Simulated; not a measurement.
`ClBB[SeH]` + `C=C=C(C)F` → `FB[SeH]` + `C=C=C(C)BCl`  (formal exchange of groups at a B–B bond)

Isolated molecules relaxed with PBE0-D4/def2-TZVP; ΔE leaves out vibrations. CCSD(T)/CBS is the MP2 limit (def2-TZVPP, def2-QZVPP) plus CCSD(T) − MP2 in def2-TZVPP, frozen cores. Functionals use def2-TZVPP. For Se outer-core shells are correlated without core-valence functions, which leaves a few kJ/mol of doubt a bond. Scalar relativity is left out up to krypton. One conformer a species, not always the lowest.

```json
{"level": "PBE-QIDH", "ΔE (kJ/mol)": "-264.2"}
{"level": "CCSD/CBS(def2)", "ΔE (kJ/mol)": "-259.5"}
```

(1) What does CCSD(T)/CBS give? (Estimate.)

Largest T1 diagnostic among the species: 0.014.

Results:

(1) The calculation gave: -260.0 kJ/mol. The listed levels differ from it by -4.2, 0.5 kJ/mol.

From BLYP to BHLYP (50 % exact exchange), in def2-TZVPP and without D4, ΔE moves by −14.2 kJ/mol. At CCSD(T), def2-SVP lies −4.0 kJ/mol from the extrapolated value and def2-TZVPP +0.7 kJ/mol.

CCSD(T)/CBS has its own doubt, a few kJ/mol and more with outer-core shells, so smaller differences from it don't rank the levels.

Wall times of runs on species here (5 to 12 atoms): PBE0-D4/def2-TZVPP single point (4 runs), 1.6 to 4.1 s each; PBE0-D4/def2-TZVP vibrational analysis (4 runs), 41 s to 4 min each. They ran on 2 to 4 threads of Arm Neoverse V1 or Arm Neoverse V2 (where recorded). Some hosts were shared with other jobs. The program was a development build.
